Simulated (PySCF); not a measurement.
The dipole of `FC(F)=[C](F)[GeH]1[CH2]C=C[CH2]1` from its density and from atomic charges.

Coordinates (PBE0-D3(BJ)/def2-SVP, Å) and charges (e) from the PBE0/pcSseg-1 density (PySCF):

```tsv
atom	x	y	z	Mulliken	IAO	Hirshfeld	ESP-fitted
F1	1.509	-0.956	1.559	-0.2336	-0.2378	-0.0492	-0.1433
C2	2.350	-0.893	0.549	+0.5773	+0.5144	+0.1416	+0.4379
F3	3.536	-1.331	0.880	-0.2236	-0.2267	-0.0600	-0.1458
C4	1.988	-0.429	-0.649	-0.1798	-0.0724	-0.0672	-0.2065
F5	2.919	-0.404	-1.616	-0.2712	-0.2585	-0.0920	-0.1099
Ge6	0.191	0.219	-1.058	+0.6984	+0.7751	+0.3670	+0.2899
C7	-0.393	1.637	0.175	-0.4627	-0.5131	-0.1551	-0.0812
C8	-1.509	0.969	0.929	-0.1448	-0.1533	-0.0551	-0.2035
C9	-1.887	-0.281	0.625	-0.1448	-0.1528	-0.0550	-0.1823
C10	-1.206	-1.040	-0.480	-0.4626	-0.5129	-0.1556	-0.1163
H11	0.207	0.578	-2.551	+0.0210	-0.0787	-0.0622	-0.0383
H12	0.423	1.957	0.843	+0.1543	+0.1549	+0.0366	+0.0530
H13	-0.735	2.540	-0.357	+0.1566	+0.1555	+0.0405	+0.0636
H14	-2.011	1.517	1.735	+0.1022	+0.1478	+0.0449	+0.1256
H15	-2.699	-0.763	1.181	+0.1021	+0.1478	+0.0449	+0.1238
H16	-1.903	-1.289	-1.297	+0.1568	+0.1555	+0.0406	+0.0728
H17	-0.781	-1.994	-0.128	+0.1544	+0.1550	+0.0358	+0.0604
```

Q: Form Σ q r in debye for every column and set it beside the full dipole.

A: The full density gives (-1.72, 0.49, 0.08) D, 1.79 D in size; dipole vectors point from the negative to the positive end.

```tsv
scheme	μx	μy	μz	size (D)	share of the full size (%)	angle to the full dipole (°)
Mulliken	-2.48	1.19	-2.00	3.40	190	40
IAO	-2.60	1.04	-1.15	3.03	169	26
Hirshfeld	-0.93	0.31	-0.18	1.00	56	13
ESP-fitted	-1.73	0.50	0.07	1.80	101	0
```

Q: Which set comes closest?

A: Length of the difference vector: ESP-fitted 0.02 D, Hirshfeld 0.84 D, IAO 1.61 D, Mulliken 2.33 D. Closest: ESP-fitted. The schemes that divide the density aren't constrained to reproduce the dipole.

Q: What is left for the Hirshfeld atoms' own dipoles?

A: The shares of the density sum to the whole, so what Σ q r misses lies in dipoles about the nuclei. The atomic dipoles sum to (-1.72, 0.49, 0.08) − (-0.93, 0.31, -0.18) = (-0.79, 0.18, 0.26) D, 0.84 D in size.

Q: With the origin at the mean of the coordinates, (0.000, 0.002, 0.020) Å, which are the largest single terms, by size, of the ESP-fitted dipole along the direction of the full one?

A: C2 -5.21, F3 +2.61, C4 +2.04, C8 -1.72, F5 +1.58 D; all 17 atoms together +1.80 D. The single terms depend on the origin, their sum doesn't.

Q: Give the size of the full dipole in other units.

A: 1.79 D = 0.703 au = 0.372 e·Å = 5.96 × 10⁻³⁰ C·m.

One conformer (not necessarily the lowest) at the PBE0-D3(BJ)/def2-SVP geometry, without solvent, vibrations or thermal averaging. The calculation is non-relativistic, for germanium too.

These values come from a run that also computed NMR shieldings. On Arm Neoverse V2, one thread, on a shared host, this took 52 s wall (with the writing of density and orbital grids) and 1.1 GiB of memory at its peak.
